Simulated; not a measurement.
The numbers below are computed, except where a source is named.
Q: Es3+, configuration [Rn] 5f8 7s2 (not the ground configuration). Code: a radial shooting solver on a logarithmic mesh with Libxc functionals. Model: scalar-relativistic Kohn-Sham, PBE, spin-polarised, spherical densities, point nucleus; open shells are filled with parallel spins first (spin-orbit coupling, left out, can overturn this in heavy ions). Some entries of the table are withheld. Estimate them.

orbital  occ.  eigenvalue (eV)  <1/r> (bohr^-1)  <r^2> (bohr^2)
1s down     1        -139422.3            142.0       0.0002103
1s up       1        -139422.3            142.0       0.0002103
2s up       1        -26866.48            33.45        0.003113
2s down     1        -26866.45            33.45        0.003113
2p up       3        -21647.97            26.56        0.002917
2p down     3        -21647.93            26.56        0.002917
3s up       1        -6973.993            12.21         0.01999
3s down     1        -6973.063            12.22         0.01999
3p up       3        -5551.653            10.31         0.02219
3p down     3        -5550.660            10.31         0.02219
3d up       5        -4466.555            9.473         0.01861
3d down     5        -4465.770            9.474         0.01861
4s up       1        -1885.089            5.349         0.09080
4s down     1        -1884.500            5.347         0.09082
4p up       3        -1422.506            4.594          0.1086
4p down     3        -1422.024            4.593          0.1085
4d up       5        -1009.261            4.144          0.1175
4d down     5        -1008.717            4.144          0.1174
4f up       7        -588.9150            3.806          0.1117
4f down     7        -588.0317            3.806          0.1116
5s up       1        -468.4266            2.467          0.3722
5s down     1        -465.6178            2.474          0.3705
5p up       3        -320.8264            2.097          0.4796
5p down     3        -317.2406            2.105          0.4773
5d up       5        -179.6515            1.768          0.6416
5d down     5        -175.5241            1.774          0.6398
6s up       1        -100.6858            1.087           1.676
6s down     1         -97.2575            1.075           1.708
6p up       3         -62.9708           0.8684           2.503
6p down     3         -60.5942           0.8521           2.581
5f up       7              (1)            1.281             (2)
5f down     1              (3)            1.268             (4)
7s up       1         -28.4628           0.4598           8.461
7s down     1         -27.9609           0.4535           8.692

A: 
(1) 5f up eigenvalue (eV): -49.3368
(2) 5f up <r^2> (bohr^2): 1.226
(3) 5f down eigenvalue (eV): -45.3219
(4) 5f down <r^2> (bohr^2): 1.274

The calculation behind this needed 0.46 s (wall time) on one thread (processor not recorded).
